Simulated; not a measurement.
A set of 12 reactions (ligand exchange), with CCSD(T)/CBS values in kJ/mol:

```csv
reaction,ΔE
`O=C=[N][Hf]([F])([F])[F]` + `CNC` → `C[N](C)[Hf]([F])([F])[F]` + `N=C=O`,62.8
`F[Si]1(Cl)CCO1` + NH₃ → `N[Si]1(F)CCO1` + HCl,28.8
`C[O][SnH]([F])[Cl]` + HBr → `[F][SnH]([Cl])[Br]` + CH₃OH,-70.6
`[CH3][In]([SH])[SiH2]O` + HBr → `[CH3][In]([SH])[Br]` + `O[SiH3]`,-126.2
`OC[SiH2]O[SiH3]` + `N=C[SeH]` → `[SiH3]/N=C\[SeH]` + `OC[SiH2]O`,64.6
`F[Si](F)(Cl)[NH][GeH2][Cl]` + CH₃SH → `CS[Si](F)(F)Cl` + `[NH2][GeH2][Cl]`,19.5
`F[Si](F)(Cl)[NH][GeH2][Cl]` + HI → `[Cl][GeH2][I]` + `N[Si](F)(F)Cl`,-58.0
`FB[CH2][GeH3]` + `CN[SiH3]` → `C[N]([SiH3])[GeH3]` + `CBF`,-11.4
`[SiH3][GeH2][SiH2][GeH2][SiH2][GeH3]` + `[NH2][Al]([NH2])[F]` → `[NH2][Al]([F])[NH][SiH3]` + `[GeH3][SiH2][GeH2][SiH2][GeH3]`,-30.4
`O=C=[N][Al]([F])[F]` + `[AlH2][SH]` → `[F][Al]([F])[S][AlH2]` + `N=C=O`,-1.6
`C=C(F)[Te]C` + `O[AsH2]` → `C[Te][AsH]O` + `C=CF`,-102.1
`FB[CH2][GeH3]` + `N=C=O` → `O=C=[N][GeH3]` + `CBF`,-42.0
```

Program: an electronic-structure code. Geometries: PBE0-D4/def2-TZVP. ΔE: electronic, gas phase. CCSD(T)/CBS adds triple-zeta CCSD(T) − MP2 to the extrapolated MP2 energy (def2 sets, frozen cores). This one scheme is used for every species. DFT in def2-TZVPP. B3LYP here is the variant with VWN-RPA as its local correlation; programs differ in this. def2 core potentials past Kr. For As, Br, Ge, Hf, I, In, Se, Sn, Te outer-core shells are correlated without core-valence functions, which leaves a few kJ/mol of doubt a bond. Scalar relativity is left out up to krypton. Each species was taken in one conformer, which may not be the lowest. Close contacts that the SMILES don't draw, and that count in the energies: Al···F 1.99 Å in `[F][Al]([F])[S][AlH2]`.

Problem. Give the mean, mean absolute and largest difference (level minus CCSD(T)/CBS, kJ/mol) for: r2SCAN-D4, B3LYP-D4, B2PLYP, PBE0, B3LYP, HF/def2-TZVPP, MP2/def2-TZVPP, SCS-MP2/def2-TZVPP, CCSD/def2-TZVPP, CCSD(T)/def2-TZVPP, HF/def2-QZVPP, MP2/def2-QZVPP, SCS-MP2/def2-QZVPP, MP2/CBS(def2). (Best estimate.)

Solution. The program gave:
| level | mean | mean absolute | largest |
| --- | --- | --- | --- |
| r2SCAN-D4 | -1.6 | 3.9 | -8.4 |
| B3LYP-D4 | 0.0 | 3.1 | 10.5 |
| B2PLYP | -0.9 | 3.4 | 10.0 |
| PBE0 | -1.9 | 6.4 | -12.6 |
| B3LYP | -1.2 | 5.7 | 14.4 |
| HF/def2-TZVPP | -1.4 | 17.5 | 34.4 |
| MP2/def2-TZVPP | -0.3 | 2.7 | -4.8 |
| SCS-MP2/def2-TZVPP | 0.5 | 5.3 | -10.0 |
| CCSD/def2-TZVPP | 2.5 | 5.1 | 11.2 |
| CCSD(T)/def2-TZVPP | 2.2 | 3.8 | 8.9 |
| HF/def2-QZVPP | -1.3 | 18.0 | 34.5 |
| MP2/def2-QZVPP | -1.5 | 2.0 | -4.1 |
| SCS-MP2/def2-QZVPP | -0.6 | 4.0 | -9.6 |
| MP2/CBS(def2) | -2.4 | 3.0 | -6.1 |

The largest T1 diagnostic in the set is 0.018, for `N=C=O` (customary mark 0.02).

CCSD(T)/CBS is a level of theory with its own doubt, and the functionals carry their triple-zeta basis error, so these figures describe this set and don't rank the functionals.

Wall-clock times of runs on species here (2 to 20 atoms): PBE0-D4/def2-TZVPP single point (42 runs), 0.2 to 20 s each on 2 to 6 threads, plus one NVIDIA H100 GPU for 5 of the runs; r2SCAN-D4/def2-TZVPP single point (42 runs), 0.6 to 14 s each on 2 to 6 threads, plus one NVIDIA H100 GPU for 5 of the runs; CCSD(T)/def2-QZVPP single point (14 runs), 0.95 to 87 s each on 2 to 4 threads, plus one NVIDIA H100 GPU for 6 of the runs; MP2/def2-QZVPP single point (28 runs), 4.3 to 84 s each on 2 to 6 threads, plus one NVIDIA H100 GPU for 5 of the runs; PBE0-D4/def2-TZVP relaxation (42 runs), 0.65 s to 3 min each on 2 to 6 threads, plus one NVIDIA H100 GPU for 5 of the runs; PBE0-D4/def2-TZVP vibrational analysis (31 runs), 1.5 s to 9.5 min each on 2 to 4 threads, plus one NVIDIA H100 GPU for one of the runs. They ran on various AMD EPYC, Arm Neoverse and Intel Xeon processors (where recorded). Some hosts and some GPUs were shared, and the program was a development build.
